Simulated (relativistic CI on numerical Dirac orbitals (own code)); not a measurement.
Method of calculation: Dirac-Coulomb-Breit CI, separate exchange-only KLI orbitals for each configuration, model QED (radiative potential, 1s self-energy scaled to tabulated hydrogen-like ionisation energies), unscaled Slater integrals (own radial code, finite nucleus).

The strongest absorption lines from the ground level of an ion, among the configurations computed and to levels below about 4990 eV (vacuum wavelength in nm, gf): 0.25267 (0.26), 0.25399 (1), 0.25440 (0.26), 0.56591 (1.3), 0.57137 (1.1), 0.57307 (1.6), 1.6103 (0.97), 1.6246 (0.49).

Question: Which ion is it?
A. No83+
B. No85+
C. No87+
D. Lv99+

Answer: B. No85+ has 17 electrons and the ground level 3s2 3p5 2P°_3/2; the strongest line goes to 3s2 3p4 3d 2D_5/2. The pattern of lines fixes the number of electrons, and along that sequence the line energies rise steadily with the charge (about as its square where n changes within one kind of shell, about linearly where n is kept but much faster in heavy ions where fine structure, which grows about as Z⁴, sets the gap, and irregularly where shells cross), which fixes Z. Configurations outside the model, such as inner-shell arrays, can give stronger lines. At this charge energies of transitions that change n are usually good to better than 1 %, and those within a shell (Δn = 0) to a few per cent.

LS names give the leading component of a level, which can be under half, so a name can repeat, a term be missing and a line seem to break the LS rules.

The calculation behind this took 2.2 s of wall time on one thread of Intel Xeon Platinum 8488C (Sapphire Rapids). The host was shared, so the time is rough.
